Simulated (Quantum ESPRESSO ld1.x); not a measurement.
All-electron atom: U4+ in [Xe] 4f14 5d10 5f2 6s1 6p6 6f1 (not the ground configuration).

Calculated with ld1.x of Quantum ESPRESSO 7.5: Dirac Kohn-Sham, Engel-Vosko exchange with Perdew-Wang LDA correlation, spin-unpolarised, spherical densities, point nucleus; open shells fill j = l - 1/2 first.

Energy parts (hartree):
total: -28081.83
kinetic: 34468.10
electron-nucleus: -72390.20
Hartree: 10321.36
exchange-correlation: -481.08

Orbitals (lengths in bohr, moments of r in powers of bohr; <r^-3> diverges for s and p1/2):
| orbital | occ. | eigenvalue (hartree) | <r^-3> | <1/r> | <r^4> |
|---|---|---|---|---|---|
| 1s1/2 | 2 | -4258.85 | - | 123.1 | 1.952e-07 |
| 2s1/2 | 2 | -796.796 | - | 31.10 | 0.00002651 |
| 2p1/2 | 2 | -767.843 | - | 30.96 | 0.00001521 |
| 2p3/2 | 4 | -627.189 | 35310 | 22.78 | 0.00002873 |
| 3s1/2 | 2 | -202.434 | - | 11.31 | 0.0009433 |
| 3p1/2 | 2 | -189.388 | - | 11.19 | 0.0008020 |
| 3p3/2 | 4 | -156.973 | 8759 | 9.030 | 0.001275 |
| 3d3/2 | 4 | -136.550 | 1559 | 8.933 | 0.0008072 |
| 3d5/2 | 6 | -129.977 | 1200 | 8.497 | 0.0009218 |
| 4s1/2 | 2 | -52.8810 | - | 4.842 | 0.01915 |
| 4p1/2 | 2 | -47.0220 | - | 4.724 | 0.01955 |
| 4p3/2 | 4 | -38.5730 | 2310 | 3.984 | 0.02978 |
| 4d3/2 | 4 | -29.3086 | 385.4 | 3.803 | 0.03131 |
| 4d5/2 | 6 | -27.7548 | 288.8 | 3.651 | 0.03518 |
| 4f5/2 | 6 | -15.5857 | 71.19 | 3.383 | 0.03767 |
| 4f7/2 | 8 | -15.1807 | 66.63 | 3.326 | 0.03987 |
| 5s1/2 | 2 | -13.0603 | - | 2.143 | 0.3473 |
| 5p1/2 | 2 | -10.7949 | - | 2.030 | 0.4180 |
| 5p3/2 | 4 | -8.80206 | 543.7 | 1.759 | 0.6377 |
| 5d3/2 | 4 | -5.49105 | 75.40 | 1.541 | 1.067 |
| 5d5/2 | 6 | -5.19209 | 55.86 | 1.486 | 1.207 |
| 5f5/2 | 2 | -1.72491 | 7.032 | 1.022 | 6.497 |
| 5f7/2 | 0 | -1.68673 | 6.497 | 1.003 | 6.973 |
| 6s1/2 | 1 | -3.31369 | - | 0.9344 | 7.217 |
| 6p1/2 | 2 | -2.62107 | - | 0.8433 | 10.64 |
| 6p3/2 | 4 | -2.24008 | 102.9 | 0.7411 | 16.36 |
| 6f5/2 | 1 | -0.66173 | 0.8180 | 0.3308 | 420.3 |
| 6f7/2 | 0 | -0.65724 | 0.7771 | 0.3282 | 435.3 |

The highest occupied level is 6f5/2 at -18.007 eV. The configuration is held as typed, so some empty levels lie below it. Summed over all electrons, <r^2> = 60.62 bohr^2, which gives a Langevin (diamagnetic) susceptibility term of -48 x 10^-6 cm^3/mol. The density falls to 0.001 e/bohr^3 at r = 4.47 bohr.

Cost: the run behind this took 1 s on one thread (processor not recorded).
